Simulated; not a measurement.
`N#[C][Ge]([F])([F])[C]#N` + `CO[SiH2]Cl` → `N#[C][Ge]([F])([F])[Cl]` + `CO[SiH2]C#N` at 400 K and 1 bar (redistribution).

Gas-phase electronic energies from the program, PBE0-D4/def2-TZVP geometries. CBS: MP2 limit from def2 TZ/QZ plus the TZ coupled-cluster correction, frozen cores. For Ge outer-core shells are correlated without core-valence functions, which leaves a few kJ/mol of doubt a bond. Scalar relativity is left out up to krypton. One conformer a species, not always the lowest.

| species | CCSD(T)/CBS energy (Eh) | H − E (kJ/mol) | S (J/(mol·K)) |
| --- | --- | --- | --- |
| `N#[C][Ge]([F])([F])[C]#N` | -2461.23798 | 92.4 | 407.7 |
| `CO[SiH2]Cl` | -865.17164 | 189.7 | 357.8 |
| `N#[C][Ge]([F])([F])[Cl]` | -2828.32527 | 70.8 | 393.7 |
| `CO[SiH2]C#N` | -498.08666 | 211.3 | 378.0 |

H − E and S are ideal-gas, rigid-rotor, harmonic terms from PBE0-D4/def2-TZVP, for one conformer and one mirror image of each species. 1 Eh = 2625.50 kJ/mol, R = 8.31446 J/(mol·K).

By hand: ΔE, ΔH, ΔS and ΔG.

ΔE = (-2828.32527) + (-498.08666) − (-2461.23798) − (-865.17164) = -0.00231 Eh = -6.1 kJ/mol. Δ(H − E) = 70.8 + 211.3 − 92.4 − 189.7 = 0.0, so ΔH = -6.1 kJ/mol. ΔS = 393.7 + 378.0 − 407.7 − 357.8 = 6.2 J/(mol·K). ΔG = -6.1 − 400 × (6.2)/1000 = -8.6 kJ/mol.

By hand: the equilibrium constant, and the temperature at which ΔG would vanish if ΔH and ΔS stayed fixed.

log₁₀ K = −ΔG/(RT ln 10) = 1.1. ΔH and −TΔS have one sign here, so there is no such temperature.

TΔS isn't small against ΔH here. A doubt of 5 kJ/mol in ΔE shifts log₁₀ K by 0.7 here. Other conformers and mirror images would add mixing entropy, several J/(mol·K) or more a flexible species. These are equilibria of isolated gas molecules and say nothing of rates. Largest T1 diagnostic: 0.014 (customary marks: 0.02 for closed shells, 0.045 for open ones).

ΔS is within the doubt of such terms, so its sign, and with it that verdict, could turn.

Wall-clock times of runs on species here (6 to 10 atoms): PBE0-D4/def2-TZVP relaxation (4 runs), 12 to 55 s each; PBE0-D4/def2-TZVP vibrational analysis (4 runs), 58 s to 3.2 min each. They ran on 2 to 4 threads of various Arm Neoverse and Intel Xeon processors (where recorded). Some hosts were shared with other jobs. The program was a development build.
